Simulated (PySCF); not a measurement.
Isomers of C6H10N2O, one GFN2-xTB conformer each. Single-point energies are computed at PBE0/pcSseg-1 (PySCF, gas phase, no added dispersion term), electronic only.

```csv
SMILES,GFN2-xTB relative energy (kcal/mol)
CC(C)Cc1ncno1,15.0
COc1c(C)cnn1C,6.0
C/N=C/[C@@H]1CNC(=O)C1,3.2
CCn1cc(OC)cn1,8.0
COc1cc(C)n(C)n1,0.0
C=CN1C[C@@H](OC)C=N1,38.0
CCOCn1ccnc1,1.7
C=CC1=NNC[C@@H]1OC,43.7
```

Conformers: `[CH3:1][CH:2]([CH3:3])[CH2:4][c:5]1[n:6][cH:7][n:8][o:9]1` with C1–C2–C4–C5 174°, C2–C4–C5–N6 -63°; `[CH3:1][O:2][c:3]1[c:4]([CH3:5])[cH:6][n:7][n:8]1[CH3:9]` with C1–O2–C3–C4 -6°; `[CH3:1]/[N:2]=[CH:3]/[C@@H:4]1[CH2:5][NH:6][C:7](=[O:8])[CH2:9]1` with N2–C3–C4–C5 -121°, C3–C4–C5–N6 -92°, C4–C5–N6–C7 -19°, C5–N6–C7–O8 -177°, N6–C7–C9–C4 14°; `[CH3:1][CH2:2][n:3]1[cH:4][c:5]([O:6][CH3:7])[cH:8][n:9]1` with C1–C2–N3–C4 -80°, C4–C5–O6–C7 179°; `[CH3:1][O:2][c:3]1[cH:4][c:5]([CH3:6])[n:7]([CH3:8])[n:9]1` with C1–O2–C3–C4 180°; `[CH2:1]=[CH:2][N:3]1[CH2:4][C@@H:5]([O:6][CH3:7])[CH:8]=[N:9]1` with C1–C2–N3–C4 3°, C4–C5–O6–C7 -80°; `[CH3:1][CH2:2][O:3][CH2:4][n:5]1[cH:6][cH:7][n:8][cH:9]1` with C1–C2–O3–C4 177°, C2–O3–C4–N5 -69°, O3–C4–N5–C6 -71°; `[CH2:1]=[CH:2][C:3]1=[N:4][NH:5][CH2:6][C@@H:7]1[O:8][CH3:9]` with C1–C2–C3–N4 180°, C6–C7–O8–C9 79°.

Q: What does PBE0/pcSseg-1 give for the same structures?

A: 
| SMILES | PBE0/pcSseg-1 E (Eh) | PBE0/pcSseg-1 (kcal/mol) | GFN2-xTB (kcal/mol) | point group |
| --- | --- | --- | --- | --- |
| C/N=C/[C@@H]1CNC(=O)C1 | -418.85328 | 0.0 | 3.2 | C1 |
| CCOCn1ccnc1 | -418.83620 | 10.7 | 1.7 | C1 |
| COc1cc(C)n(C)n1 | -418.82800 | 15.9 | 0.0 | Cs |
| CC(C)Cc1ncno1 | -418.82151 | 19.9 | 15.0 | C1 |
| COc1c(C)cnn1C | -418.81749 | 22.5 | 6.0 | near Cs |
| CCn1cc(OC)cn1 | -418.81363 | 24.9 | 8.0 | C1 |
| C=CC1=NNC[C@@H]1OC | -418.77324 | 50.2 | 43.7 | C1 |
| C=CN1C[C@@H](OC)C=N1 | -418.77004 | 52.2 | 38.0 | C1 |

GFN2-xTB puts COc1cc(C)n(C)n1 lowest instead; measured from each level's own lowest isomer, the values differ by up to 16.9 kcal/mol (CCn1cc(OC)cn1: 8.0 against 24.9). As drawn, the lowest has a C=O bond, an N–H bond and a C(=O)–N unit, which the highest lacks; the highest has an N–N linkage and a C=C bond outside aromatic rings, which the lowest lacks. Neighbours under 2.5 kcal/mol apart (COc1c(C)cnn1C and CCn1cc(OC)cn1; C=CC1=NNC[C@@H]1OC and C=CN1C[C@@H](OC)C=N1) can change places with a better method, another conformer or zero-point energy.

Q: Which frontier levels, dipoles and rotational constants go with these structures?

A: 
| SMILES | HOMO (eV, PBE0/pcSseg-1) | LUMO (eV) | dipole (D) | A, B, C (MHz) |
| --- | --- | --- | --- | --- |
| C/N=C/[C@@H]1CNC(=O)C1 | -7.13 | -0.12 | 3.34 | 3688, 876.8, 815.8 |
| CCOCn1ccnc1 | -6.72 | 0.50 | 3.08 | 3570, 950.0, 912.0 |
| COc1cc(C)n(C)n1 | -6.08 | 0.90 | 2.62 | 3584, 1146, 883.0 |
| CC(C)Cc1ncno1 | -8.21 | -0.61 | 2.23 | 4214, 937.5, 909.8 |
| COc1c(C)cnn1C | -6.06 | 0.99 | 3.15 | 2199, 1760, 996.6 |
| CCn1cc(OC)cn1 | -6.10 | 0.56 | 0.99 | 5054, 882.6, 808.8 |
| C=CC1=NNC[C@@H]1OC | -5.84 | -0.66 | 3.18 | 1868, 1823, 969.6 |
| C=CN1C[C@@H](OC)C=N1 | -5.70 | -0.27 | 2.99 | 3492, 1037, 839.4 |

Run times: 8 timed runs behind this (PBE0/pcSseg-1 NMR shielding; inputs of 19 atoms) took 33 s to 2 min of wall time each (median 47 s), on one thread of Arm Neoverse V1 (where recorded). Some hosts were shared with other jobs, which can slow a run.
